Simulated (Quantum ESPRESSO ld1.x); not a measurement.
Input (ld1.x (Quantum ESPRESSO 7.5)):

```
 &input
    atom='Np',
    iswitch=1,
    rel=2,
    dft='PZ',
    config='[Ar] 3d10 4s2 4p1 5s0 4d0',
    rel_dist='average',
    verbosity='high',
    lsmall=.true.,
    prefix='ld1',
    max_out_wfc=37,
    file_charge='ld1.rho',
 /
```

Command: `OMP_NUM_THREADS=1 ld1.x < ld1.in > ld1.out`

Output (excerpt):

```
     Program LD1 v.7.5 starts

     --------------------------- All-electron run ----------------------------

     dirac relativistic calculation

     atomic number is 93.00
     dft =PZ   lsd =0 sic =0 latt =0  beta=0.20 tr2=1.0E-14
     Exchange-correlation= PZ
                           (   1   1   0   0   0   0   0)
     mesh =2143 r(mesh) =  99.82319 a.u. xmin = -8.00 dx = 0.00800
     1 Ry =  13.60569312 eV, c = 137.03599908

     n l j   nl                  e(Ry)          e(Ha)          e(eV)
     Spin orbit split results
     1 0 0.5 1S 1( 2.00)   -9019.313677827   -4509.656838913-122714.0140805
     2 0 0.5 2S 1( 2.00)   -1916.935428625    -958.467714313 -26081.2351785
     2 1 0.5 2P 1( 2.00)   -1860.374537661    -930.187268831 -25311.6850533
     2 1 1.5 2P 1( 4.00)   -1562.183898932    -781.091949466 -21254.5947306
     3 0 0.5 3S 1( 2.00)    -679.047091693    -339.523545846  -9238.9063456
     3 1 0.5 3P 1( 2.00)    -654.282141553    -327.141070776  -8901.9620338
     3 1 1.5 3P 1( 4.00)    -582.321414938    -291.160707469  -7922.8864706
     3 2 1.5 3D 1( 4.00)    -544.839642042    -272.419821021  -7412.9209709
     3 2 2.5 3D 1( 6.00)    -530.051073963    -265.025536982  -7211.7122519
     4 0 0.5 4S 1( 2.00)    -335.509777223    -167.754888611  -4564.8430687
     4 1 0.5 4P 1( 0.33)    -324.622987327    -162.311493664  -4416.7207462
     4 1 1.5 4P 1( 0.67)    -299.297755183    -149.648877591  -4072.1534094
     5 0 0.5 5S 1( 0.00)    -199.536639497     -99.768319748  -2714.8342838
     4 2 1.5 4D 1( 0.00)    -283.331145375    -141.665572687  -3854.9166162
     4 2 2.5 4D 1( 0.00)    -278.036193992    -139.018096996  -3782.8751325
     Averaged results
     1 0     1S 1( 2.00)   -9019.313677827   -4509.656838913-122714.0140805
     2 0     2S 1( 2.00)   -1916.935428625    -958.467714313 -26081.2351785
     2 1     2P 1( 6.00)   -1661.580778509    -830.790389254 -22606.9581715
     3 0     3S 1( 2.00)    -679.047091693    -339.523545846  -9238.9063456
     3 1     3P 1( 6.00)    -606.308323810    -303.154161905  -8249.2449917
     3 2     3D 1(10.00)    -535.966501195    -267.983250597  -7292.1957395
     4 0     4S 1( 2.00)    -335.509777223    -167.754888611  -4564.8430687
     4 1     4P 1( 1.00)    -307.739499231    -153.869749615  -4187.0091884
     5 0     5S 1( 0.00)    -199.536639497     -99.768319748  -2714.8342838
     4 2     4D 1( 0.00)    -280.154174545    -140.077087273  -3811.6917260

     final scf error:  6.8E-15 reached in  17 iterations

     Etot =  -51125.274775 Ry,  -25562.637388 Ha, -695594.799423 eV

     Ekin =   64440.354651 Ry,   32220.177326 Ha,  876755.690119 eV
     Encl = -123082.771339 Ry,  -61541.385670 Ha,-1674626.415569 eV
     Eh   =    8161.517002 Ry,    4080.758501 Ha,  111043.095747 eV
     Exc  =    -644.375089 Ry,    -322.187545 Ha,   -8767.169720 eV

     normalization and overlap integrals

     s(1S/1S) =  1.000000  <r> =   0.0134  <r2> =    0.0003  r(max) =   0.0079
     LC norm =  0.86912733 + SC norm =  0.13087267 =  1.00000000
     s(2S/2S) =  1.000000  <r> =   0.0555  <r2> =    0.0037  r(max) =   0.0476
     LC norm =  0.96899272 + SC norm =  0.03100728 =  1.00000000
     s(2P/2P) =  1.000000  <r> =   0.0448  <r2> =    0.0026  r(max) =   0.0346
     LC norm =  0.96889577 + SC norm =  0.03110423 =  1.00000000
     s(2P/2P) =  1.000000  <r> =   0.0552  <r2> =    0.0037  r(max) =   0.0429
     LC norm =  0.97378830 + SC norm =  0.02621170 =  1.00000000
     s(3S/3S) =  1.000000  <r> =   0.1422  <r2> =    0.0233  r(max) =   0.1336
     LC norm =  0.98896086 + SC norm =  0.01103914 =  1.00000000
     s(3P/3P) =  1.000000  <r> =   0.1333  <r2> =    0.0208  r(max) =   0.1234
     LC norm =  0.98902626 + SC norm =  0.01097374 =  1.00000000
     s(3P/3P) =  1.000000  <r> =   0.1506  <r2> =    0.0263  r(max) =   0.1402
     LC norm =  0.99039585 + SC norm =  0.00960415 =  1.00000000
     s(3D/3D) =  1.000000  <r> =   0.1293  <r2> =    0.0195  r(max) =   0.1077
     LC norm =  0.99056722 + SC norm =  0.00943278 =  1.00000000
     s(3D/3D) =  1.000000  <r> =   0.1344  <r2> =    0.0209  r(max) =   0.1121
     LC norm =  0.99090593 + SC norm =  0.00909407 =  1.00000000
     s(4S/4S) =  1.000000  <r> =   0.2810  <r2> =    0.0891  r(max) =   0.2790
     LC norm =  0.99488207 + SC norm =  0.00511793 =  1.00000000
     s(4P/4P) =  1.000000  <r> =   0.2753  <r2> =    0.0863  r(max) =   0.2746
     LC norm =  0.99496053 + SC norm =  0.00503947 =  1.00000000
     s(4P/4P) =  1.000000  <r> =   0.2995  <r2> =    0.1018  r(max) =   0.2998
     LC norm =  0.99540103 + SC norm =  0.00459897 =  1.00000000
     s(5S/5S) =  1.000000  <r> =   0.4681  <r2> =    0.2458  r(max) =   0.4884
     LC norm =  0.99704371 + SC norm =  0.00295629 =  1.00000000
     s(4D/4D) =  1.000000  <r> =   0.2844  <r2> =    0.0928  r(max) =   0.2812
     LC norm =  0.99557150 + SC norm =  0.00442850 =  1.00000000
     s(4D/4D) =  1.000000  <r> =   0.2909  <r2> =    0.0969  r(max) =   0.2881
     LC norm =  0.99567695 + SC norm =  0.00432305 =  1.00000000

     LC charge = 30.31946526 + SC charge =  0.68053474 = 31.00000000

     ------------------------ End of All-electron run ------------------------
```

Run on one thread of a shared host, so times are rough (Intel(R) Xeon(R) Processor @ 2.60GHz): 0.33 s of CPU time, 1.3 s wall, 17 iterations on 2143 mesh points.
